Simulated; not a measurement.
Trial structure: [AlCl(OH)]+, start shape: bent 150.

```xyz
4

Al     0.5279     0.0000    -0.2083
Cl     2.7256     0.0000     0.3805
O     -1.3150     0.0000     0.2854
H     -1.9385     0.0000    -0.4576
```
Charge +1, spin multiplicity 1.

Level of theory: PBE-D3(BJ)/def2-TZVP, restricted.

After 8 energy evaluations the energy has fallen by 29.9 kcal/mol and the intended bonds are there, in a shape that is bent, 173°. The end point (Cs): minimum.

Final geometry:
```xyz
4

Al     0.5082     0.0000     0.0734
Cl     2.5112     0.0000     0.2505
O     -1.1173     0.0000     0.1220
H     -1.9021     0.0000    -0.4459
```

Bonds are judged by distance (1.2 times the sum of covalent radii, 1.32 for bridging hydrogen, 1.5 where pieces are held stiffly; atoms across a flat four-ring of two O, N, S or halogen bridges, and doubly bridged s-block atoms, are not joined).
